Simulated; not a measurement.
Reactions of `C[N]([ZnH])C=O`.

Isolated molecules relaxed with PBE0-D4/def2-TZVP; ΔE leaves out vibrations. CCSD(T)/CBS adds triple-zeta CCSD(T) − MP2 to the extrapolated MP2 energy (def2 sets, frozen cores). This one scheme is used for every species, atoms too. For atomizations the MP2-based limit and the directly extrapolated one differ by several kJ/mol either way, and by 10 to 25 for some Ge, Se and Sn compounds, so smaller differences from it don't rank the levels. Open shells (•) are unrestricted, without spin–orbit coupling. Spin–orbit coupling would lower the free atoms: a little for C, O. Elements past krypton have def2 core potentials. For Te outer-core shells are correlated without core-valence functions, so the limit isn't a true one: a few kJ/mol of doubt a bond, and 10 to 20 or more in all where bonds break to atoms. Scalar relativity is left out up to krypton. One conformer a species, not always the lowest.

Problem. Order these by ΔE at CCSD(T)/CBS, lowest first. (An estimate is asked.)
A. `C[N]([ZnH])C=O` + `OB(O)S` → `O=COB(O)S` + `C[NH][ZnH]`
B. `C[N]([ZnH])C=O` → 2 C• + 5 H• + N• + O• + Zn (atom)
C. `C[N]([ZnH])C=O` + `C[SiH2]F` → `C[SiH](F)[ZnH]` + `CNC=O`
D. `C[N]([ZnH])C=O` + `BNC` → `B[N](C)[ZnH]` + `CNC=O`
E. `C[N]([ZnH])C=O` + `[SiH3]N[SiH3]` → `[SiH3][N]([SiH3])[ZnH]` + `CNC=O`
F. `C[N]([ZnH])C=O` + H₂Te → `O=C[TeH]` + `C[NH][ZnH]`
G. `C[N]([ZnH])C=O` + `OC(F)F` → `FC(F)[O][ZnH]` + `CNC=O`

Solution. G (-10.8 kcal/mol), E (-5.0 kcal/mol), D (+2.8 kcal/mol), C (+7.6 kcal/mol), A (+13.3 kcal/mol), F (+18.9 kcal/mol), B (+855.0 kcal/mol).

Largest T1 diagnostic: 0.017, for Zn (atom).

Wall times of runs on species here (3 to 11 atoms): PBE0-D4/def2-TZVP relaxation (15 runs), 1.4 to 64 s each; PBE0-D4/def2-TZVP vibrational analysis (13 runs), 1.5 s to 2.9 min each. They ran on 2 to 4 threads of various AMD EPYC, Arm Neoverse and Intel Xeon processors (where recorded). Some hosts were shared with other jobs. The program was a development build.
